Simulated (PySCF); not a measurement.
## Telling isomers of C₆H₁₁NSi₂ apart by NMR

PySCF 2.14 calculation with shieldings: GIAO PBE0/pcSseg-1 and structure optimised with GFN2-xTB; isolated molecule, single conformer, rapidly exchanging positions averaged, no relativistic terms.

Shifts are taken against calculated references (same method and geometry level): 1H (σref 31.72) and 13C (σref 186.93) against TMS. Where no couplings were computed, multiplicities follow the n + 1 count of equivalent neighbours, and m marks all less simple cases (inequivalent or close neighbours, rings, F or P nearby). Shifts are as computed. Against solution values, carbons near 30 ppm lie about +3 ppm off and those near 130 ppm about +5 ppm. Of 1211 compounds with measured shifts, 218 miss one by over three times the rms of a fit or turn the order of signals round; such compounds aren't used in these exercises. OH and NH positions are gas-phase values without hydrogen bonding to other molecules.

(1) Tabulate the signals of `[SiH3]/C=C/[SiH2]n1cccc1`, `[SiH3][SiH2]Nc1ccccc1`, `N#CCC1=C(C[SiH3])C[SiH2]1` and their relative energies.

(2) What is the quickest way to tell [SiH3]/C=C/[SiH2]n1cccc1 from N#CCC1=C(C[SiH3])C[SiH2]1?

(3) What is the quickest way to tell [SiH3]/C=C/[SiH2]n1cccc1 from [SiH3][SiH2]Nc1ccccc1?

(4) What is the quickest way to tell [SiH3][SiH2]Nc1ccccc1 from N#CCC1=C(C[SiH3])C[SiH2]1?

## Answers

(1) 
```json
{"SMILES": "[SiH3]/C=C/[SiH2]n1cccc1", "carbon types": "6×CH", "δC": "159.6, 155.1, 126.7, 117.8", "δH": "7.37 (m, 1H), 7.36 (m, 1H), 6.67 (m, 2H), 6.62 (m, 2H), 5.39 (d, 2H), 4.30 (d, 3H)", "E rel. (kcal/mol)": "21.9"}
{"SMILES": "[SiH3][SiH2]Nc1ccccc1", "carbon types": "1×C 5×CH", "δC": "151.9, 135.1, 122.5, 118.5", "δH": "7.48 (m, 2H), 6.98 (t, 1H), 6.77 (d, 2H), 5.18 (q, 2H), 3.50 (t, 3H), 3.05 (br s, 1H)", "E rel. (kcal/mol)": "0.0"}
{"SMILES": "N#CCC1=C(C[SiH3])C[SiH2]1", "carbon types": "3×C 3×CH2", "δC": "173.3, 131.7, 122.2, 20.8, 19.3, 18.1", "δH": "4.85 (m, 2H), 3.93 (t, 3H), 2.91 (s, 2H), 2.45 (q, 2H), 1.89 (m, 2H)", "E rel. (kcal/mol)": "45.5"}
```

Energies are electronic energies at PBE0/pcSseg-1 on these geometries, without zero-point or thermal terms, each for the one conformer computed, which needn't be the lowest.

(2) Count the carbon signals: 4 against 6. The first has an alkene CH at 159.6 ppm, the second a fully substituted alkene carbon (C) at 173.3 ppm. In the proton spectra the most deshielded non-exchanging signals are 7.37 (m, 1H) and 4.85 (m, 2H).

(3) Both give the same number of carbon signals, but DEPT or the intensities differ. The first has an alkene CH at 159.6 ppm, the second an aromatic carbon bearing nitrogen (C) at 151.9 ppm.

(4) Count the carbon signals: 4 against 6. The first has an aromatic CH at 135.1 ppm, the second an allylic sp3 CH2 bonded to Si at 20.8 ppm. Their most deshielded carbons lie at 151.9 and 173.3 ppm. In the proton spectra the most deshielded non-exchanging signals are 7.48 (m, 2H) and 4.85 (m, 2H).

Time and hardware: 3 timed runs behind this (PBE0/pcSseg-1 NMR shielding; inputs of 20 atoms) took 37 s to 2.8 min of wall time each, on one thread of Intel Xeon at 2.5 GHz or Intel Xeon at 2.7 GHz (where recorded). Some hosts were shared, so the times are rough.
